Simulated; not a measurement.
C$_{4}$H$_{6}$O$_{2}$Sn, SMILES `[CH3][Sn-]1[O]C=CC=[O+]1`, relaxed with RKS PBE-D4/def2-SVP from a rough embedded geometry. The force threshold is 0.03 eV/Å; the program also tests the step.

The species carries charge 0 and has multiplicity 1. Sn: def2 effective core potential.

Start:

```xyz
13

C     2.059    1.913   -0.944
Sn    0.461    0.991    0.173
O    -1.286    0.596   -0.675
C    -2.030   -0.470   -0.241
C    -1.567   -1.472    0.557
C    -0.231   -1.549    1.286
O     0.676   -0.647    1.244
H     2.373    1.169   -1.699
H     2.977    2.052   -0.233
H     1.774    2.824   -1.379
H    -2.957   -0.649   -0.726
H    -2.208   -2.281    0.764
H    -0.042   -2.478    1.872
```

```tsv
step	energy (eV)	largest force (eV/Å)	largest move (Å)
1	-14152.9614	5.650	0.000
2	-14154.8919	4.158	0.195
3	-14155.8770	1.367	0.195
4	-14156.1163	0.467	0.195
5	-14156.1957	0.393	0.195
6	-14156.2466	0.486	0.195
7	-14156.2887	0.418	0.196
8	-14156.3372	0.193	0.200
9	-14156.3465	0.216	0.160
10	-14156.3669	0.377	0.182
11 (rejected)	-14156.3612	0.891	0.154
12	-14156.3797	0.140	0.077
13	-14156.3856	0.054	0.100
14	-14156.3893	0.117	0.144
15 (rejected)	-14156.3886	0.215	0.055
16	-14156.3913	0.005	0.027
```

End:

```xyz
13

C     1.637    1.383   -0.799
Sn    0.309    1.834    0.931
O    -1.442    1.015   -0.217
C    -1.718   -0.222   -0.349
C    -1.099   -1.335    0.257
C    -0.055   -1.291    1.204
O     0.568   -0.277    1.660
H     1.400    0.391   -1.233
H     2.698    1.387   -0.474
H     1.513    2.156   -1.585
H    -2.576   -0.444   -1.029
H    -1.503   -2.326    0.007
H     0.269   -2.273    1.628
```

Hardware: 4 threads of an Arm Neoverse V2 on a shared host. Wall time 34 s, peak host memory 0.21 GiB.
